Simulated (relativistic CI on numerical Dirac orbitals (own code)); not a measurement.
Calculated at this level of theory: Dirac-Coulomb-Breit CI, separate exchange-only KLI orbitals for each configuration, model QED, unscaled Slater integrals (own radial code, finite nucleus).

The strongest absorption lines from the ground level of an ion, among the configurations computed and to levels below about 36000 eV (vacuum wavelength in nm, gf): 0.04029 (0.097), 0.04111 (0.77), 0.04416 (0.28), 0.04436 (0.41), 0.04695 (0.043), 0.05835 (2.2), 0.05995 (0.18), 0.07097 (0.27).

(1) Which ion is it?
A. Mt C
B. Mt CII
C. Mt XCVIII
D. Md XCII

Results:

(1) A. Mt C has 10 electrons and the ground level 2s2.2p6 1S_0; the strongest line goes to 2s2.2p5.3d 1P°_1. The pattern of lines fixes the number of electrons, and along that sequence the line energies rise steadily with the charge (about as its square where n changes within one kind of shell, about linearly where n is kept but much faster in heavy ions where fine structure, which grows about as Z⁴, sets the gap, and irregularly where shells cross), which fixes Z. Configurations outside the model, such as inner-shell arrays, can give stronger lines. At this charge energies of transitions that change n are usually good to better than 1 %, and those within a shell (Δn = 0) to a few per cent.

LS names give the leading component of a level, which can be under half, so a name can repeat, a term be missing and a line seem to break the LS rules.

Cost: the run behind this took 0.78 s of wall time on one thread (processor not recorded).
